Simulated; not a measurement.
Species: Np4+. Configuration: [Rn] 5f3. Method: scalar-relativistic Kohn-Sham, r2SCAN, spin-unpolarised, spherical densities, finite nucleus; meta-GGA in the generalised Kohn-Sham scheme; Fermi nuclear charge, rms radius 5.7436 fm; computed with a radial shooting solver on a logarithmic mesh with Libxc functionals.

X-ray form factor f0, the Fourier transform of the density (f0(0) = 89):

sin(theta)/lambda (1/angstrom),f0 (electrons)
0.05,88.144
0.1,85.733
0.15,82.175
0.2,77.981
0.25,73.620
0.3,69.417
0.4,62.028
0.5,55.960
0.6,50.811
0.8,42.362
1,35.878
1.25,29.662
1.5,24.726
2,17.898

The calculation behind this took 0.13 s of wall time on one thread (processor not recorded).
